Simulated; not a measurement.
A set of 12 reactions (hydrogenolysis), with CCSD(T)/CBS values in kJ/mol:

```tsv
reaction	ΔE
`C=[CH][Al]([Cl])[Cl]` + H₂ → `C=[CH][AlH][Cl]` + HCl	147.9
`CB(N)P` + H₂ → `CBP` + NH₃	102.4
`[SiH3][O][In]([SH])[O][SiH3]` + H₂ → `[SiH3][O][InH][O][SiH3]` + H₂S	61.9
`C[B](F)[SbH][Cl]` + H₂ → `CBF` + `[Cl][SbH2]`	-10.7
`C[SiH2]C[S][AlH2]` + H₂ → `C[SiH2]C` + `[AlH2][SH]`	-110.7
`CBN(C)C` + H₂ → `BN(C)C` + CH₄	-29.7
`[F][SnH]([F])[O]C(F)(F)F` + H₂ → `[F][SnH2][O]C(F)(F)F` + H–F	24.5
`B/C=C/O` + H₂ → `BC=C` + H₂O	-52.2
`BCC(C)=O` + H₂ → `CC(C)=O` + BH₃	-7.7
`C[SiH]1[CH2][Al]1[SH]` + H₂ → `C[SiH]1[CH2][AlH]1` + H₂S	101.5
`O[Si@@H]1N[C@H](F)O1` + H₂ → `FC1N[SiH2]O1` + H₂O	114.7
`FC(F)C(F)(F)F` + H₂ → `FCC(F)(F)F` + H–F	-87.3
```

Isolated molecules relaxed with PBE0-D4/def2-TZVP; ΔE leaves out vibrations. CCSD(T)/CBS adds triple-zeta CCSD(T) − MP2 to the extrapolated MP2 energy (def2 sets, frozen cores). This one scheme is used for every species. Functionals use def2-TZVPP. B3LYP here is the variant with VWN-RPA as its local correlation; programs differ in this. Elements past krypton have def2 core potentials. For In, Sb, Sn outer-core shells are correlated without core-valence functions, which leaves a few kJ/mol of doubt a bond. Each species was taken in one conformer, which may not be the lowest.

Task: Give the mean, mean absolute and largest difference (level minus CCSD(T)/CBS, kJ/mol) for: PBE0-D4, B3LYP-D4, B2PLYP, PBE, r2SCAN, PBE0, B3LYP, MP2/def2-TZVPP, CCSD/def2-TZVPP, HF/def2-QZVPP, MP2/def2-QZVPP, SCS-MP2/def2-QZVPP, MP2/CBS(def2), CCSD/CBS(def2). (An estimate is asked.)

Result: Computed: 
```
             level   mean  mean absolute  largest
           PBE0-D4    1.1            4.6     18.9
          B3LYP-D4    0.8            4.8     16.4
            B2PLYP   -2.7            6.0    -13.5
               PBE    1.0            6.8     27.1
            r2SCAN    5.6            7.3     26.4
              PBE0   -3.1            7.2     16.9
             B3LYP   -6.7           10.3    -23.7
    MP2/def2-TZVPP    3.8            4.3      7.1
   CCSD/def2-TZVPP   -6.6            7.0    -13.1
     HF/def2-QZVPP  -18.6           19.2    -43.6
    MP2/def2-QZVPP    4.8            5.3      8.0
SCS-MP2/def2-QZVPP   -0.6            1.9     -5.0
     MP2/CBS(def2)    5.6            6.4     10.1
    CCSD/CBS(def2)   -4.8            4.8     -8.7
```

The largest T1 diagnostic in the set is 0.015, for `[SiH3][O][InH][O][SiH3]` (customary mark 0.02).

CCSD(T)/CBS is a level of theory with its own doubt, and the functionals carry their triple-zeta basis error, so these figures describe this set and don't rank the functionals.

Wall-clock times of runs on species here (2 to 15 atoms): PBE0-D4/def2-TZVPP single point (34 runs), 0.05 to 9.5 s each on 2 to 4 threads, plus one NVIDIA H100 GPU for 2 of the runs; CCSD(T)/def2-QZVPP single point (12 runs), 0.15 to 59 s each on 2 threads, plus one NVIDIA H100 GPU for 2 of the runs; MP2/def2-QZVPP single point (22 runs), 4 to 55 s each on 2 to 4 threads, plus one NVIDIA H100 GPU for 5 of the runs; PBE0-D4/def2-TZVP vibrational analysis (29 runs), 0.15 s to 8 min each on 2 to 4 threads, plus one NVIDIA H100 GPU for 2 of the runs. They ran on various AMD EPYC, Arm Neoverse and Intel Xeon processors (where recorded). Some hosts and some GPUs were shared with other jobs. The program was a development build.
